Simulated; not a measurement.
Results of a calculation; reference values are marked as such.
The plutonium ion Pu16+, configuration [Xe] 4f14 5d10. Level of theory: scalar-relativistic Kohn-Sham, r2SCAN, spin-polarised, spherical densities, finite nucleus; meta-GGA in the generalised Kohn-Sham scheme; Fermi nuclear charge, rms radius 5.8948 fm (a radial shooting solver on a logarithmic mesh with Libxc functionals).

Radial electron density D(r) = 4 pi r^2 rho(r):

```
   r/bohr * D(r) (the largest magnitude, 186, reaches the edge; | marks zero)
 0.001362 |          *
  0.00156 |            *
 0.001787 |              *
 0.002048 |                *
 0.002346 |                   *
 0.002666 |                     *
 0.003055 |                        *
   0.0035 |                           *
 0.004009 |                              *
 0.004557 |                                 *
 0.005221 |                                   *
 0.005981 |                                     *
 0.006853 |                                       *
 0.007851 |                                        *
 0.008923 |                                       *
  0.01022 |                                       *
  0.01171 |                                     *
  0.01342 |                                    *
  0.01525 |                                   *
  0.01747 |                                   *
  0.02002 |                                    *
  0.02293 |                                       *
  0.02628 |                                           *
  0.02986 |                                               *
  0.03421 |                                                    *
   0.0392 |                                                      *
  0.04491 |                                                      *
  0.05104 |                                                   *
  0.05848 |                                              *
    0.067 |                                           *
  0.07676 |                                           *
  0.08794 |                                              *
  0.09995 |                                                  *
   0.1145 |                                                    *
   0.1312 |                                                  *
   0.1503 |                                           *
   0.1708 |                                    *
   0.1957 |                                *
   0.2242 |                                 *
   0.2569 |                                     *
   0.2943 |                                      *
   0.3345 |                                  *
   0.3832 |                          *
   0.4391 |                  *
    0.503 |             *
   0.5717 |           *
    0.655 |           *
   0.7504 |         *
   0.8597 |       *
    0.985 |    *
    1.119 | *
    1.283 |*
    1.469 *
    1.684 *
    1.913 *
    2.192 *
    2.511 *
```

D(r) has 4 maxima, at r = 0.00824, 0.0411, 0.115, 0.283 bohr, and minima at 0.0167, 0.0726, 0.202 bohr, inside which lie 1.83, 10.84, 30.10 electrons.

Run time: the run behind this needed 0.25 s of wall time on one thread (processor not recorded).
